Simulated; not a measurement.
Exchange energies: the exact (Fock) value of the Kohn-Sham orbitals and density-functional approximations, as 100 (|E| - |E exact|)/|E exact|, negative where the magnitude is too small. Species: Cr12+ [Ne] 3s2; Fr4+ [Hg] 6p3; Mg+ [Ne] 3s1. All-electron calculation, non-relativistic Kohn-Sham, PBE, spin-polarised, spherical densities, point nucleus. Program: a radial shooting solver on a logarithmic mesh with Libxc functionals. Every spin shell is full or empty, so the densities are truly spherical. Functionals are evaluated on that one density, not self-consistently.

[
 {"functional": "exact (hartree)", "Cr12+": "-38.4388", "Fr4+": "-393.276", "Mg+": "-15.8192"},
 {"functional": "LDA", "Cr12+": "-7.89", "Fr4+": "-3.71", "Mg+": "-8.57"},
 {"functional": "B88", "Cr12+": "-0.01", "Fr4+": "+0.02", "Mg+": "+0.13"},
 {"functional": "PBE", "Cr12+": "-0.56", "Fr4+": "-0.38", "Mg+": "-0.44"},
 {"functional": "PBEsol", "Cr12+": "-3.47", "Fr4+": "-1.78", "Mg+": "-3.63"},
 {"functional": "RPBE", "Cr12+": "0.00", "Fr4+": "-0.27", "Mg+": "+0.25"},
 {"functional": "PW91", "Cr12+": "-0.15", "Fr4+": "0.00", "Mg+": "-0.03"},
 {"functional": "WC", "Cr12+": "-1.59", "Fr4+": "-0.64", "Mg+": "-1.65"},
 {"functional": "AM05", "Cr12+": "-6.89", "Fr4+": "-3.52", "Mg+": "-7.35"},
 {"functional": "B86b", "Cr12+": "+0.06", "Fr4+": "-0.05", "Mg+": "+0.23"},
 {"functional": "APBE", "Cr12+": "+0.56", "Fr4+": "+0.19", "Mg+": "+0.78"},
 {"functional": "SCAN", "Cr12+": "+0.18", "Fr4+": "+0.01", "Mg+": "+0.37"},
 {"functional": "r2SCAN", "Cr12+": "-0.11", "Fr4+": "-0.23", "Mg+": "+0.17"},
 {"functional": "MS2", "Cr12+": "0.00", "Fr4+": "-0.70", "Mg+": "+0.33"}
]

Cost: 3 timed runs behind this took 0.17 to 0.44 s of wall time each, on one thread (processor not recorded).
